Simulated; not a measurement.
The numbers below are computed, except where a source is named.
Charge is removed step by step from the 6s down level of the astatine ion At+, starting from [Xe] 4f14 5d10 6s(up 1, down 1) 6p4. Code: a radial shooting solver on a logarithmic mesh with Libxc functionals. Model: scalar-relativistic Kohn-Sham, PBE, spin-polarised, spherical densities, finite nucleus; open shells are filled with parallel spins first (spin-orbit coupling, left out, can overturn this in heavy ions); Fermi nuclear charge, rms radius 5.5391 fm.

removed (e),E - E(0) (eV),eigenvalue (eV),E minus straight line (eV)
0,0.000,-27.146,0.000
0.1,2.761,-28.093,-0.436
0.2,5.617,-29.048,-0.777
0.3,8.569,-30.010,-1.022
0.4,11.617,-30.979,-1.171
0.5,14.763,-31.955,-1.223
0.6,18.006,-32.937,-1.176
0.7,21.348,-33.926,-1.032
0.8,24.789,-34.920,-0.788
0.9,28.330,-35.921,-0.444
1,31.971,-36.928,0.000

Removing the whole electron costs 31.971 eV by Delta-SCF, against 27.146 eV from minus the eigenvalue at the starting occupation. Slater's transition state (half an electron removed) gives 31.955 eV. Integrating minus the eigenvalue over the occupation (Janak's theorem) gives 31.982 eV. In this scalar-relativistic scheme the density is built from large components alone, so the theorem holds only approximately. The mean slope of the eigenvalue, de/dn, is 9.78 eV per electron.

Cost: 11 timed runs behind this took 0.31 to 0.32 s of wall time each (median 0.32 s), on one thread (processor not recorded).
